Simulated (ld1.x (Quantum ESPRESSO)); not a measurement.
# Debugging a pseudopotential input (technetium (Tc), ld1.x (Quantum ESPRESSO) 7.5)

Command:

```bash
ld1.x < Tc.in > Tc.out
```

Input:

```
&input
   title='Tc', zed=43., rel=2, dft='PBE', iswitch=3,
   config='[Kr] 4d5 5s1.5 5p0.5', rel_dist='average',
   nld=5, rlderiv=2.90, eminld=-3.0, emaxld=5.0, deld=0.02
 /
 &inputp
   pseudotype=2, tm=.true., lloc=2,
   nlcc=.false.,
   file_pseudopw='Tc.UPF', file_wfcaegen='ae.wfc', file_wfcncgen='nc.wfc', file_beta='beta', file_chi='chi'
 /
3
5S  1  1   1.50   0.00  2.60  2.60  0.0
5P  2  1   0.50   0.00  2.65  2.65  0.0
4D  3  2   5.00   0.00  1.55  1.55  0.0
 &test
   configts(1)='4d5 5s1.5 5p0.5'
 /
```

This is an input that runs to its end, with one change: angular momentum of 5S typed wrongly. The unchanged file is no sound one. Note: ghost states, extra bound levels that the all-electron valence spectrum of the same l lacks: s at -96.3 eV, p3/2 at -25.0 eV, p1/2 at -23.9 eV. A true bound ghost makes a file unfit for plane-wave use.

Task: How does the run end?

Result: The program refuses the input: "read_psconfig: ps-label wrong?".

```
Program LD1 v.7.5

 %%%%%%%%%%%%%%%%%%%%%%%%%%%%%%%%%%%%%%%%%%%%%%%%%%%%%%%%%%%%%%%%%%%%%%%%%%%%%%
     Error in routine read_psconfig (1):
     ps-label wrong?
 %%%%%%%%%%%%%%%%%%%%%%%%%%%%%%%%%%%%%%%%%%%%%%%%%%%%%%%%%%%%%%%%%%%%%%%%%%%%%%

     stopping ...
```
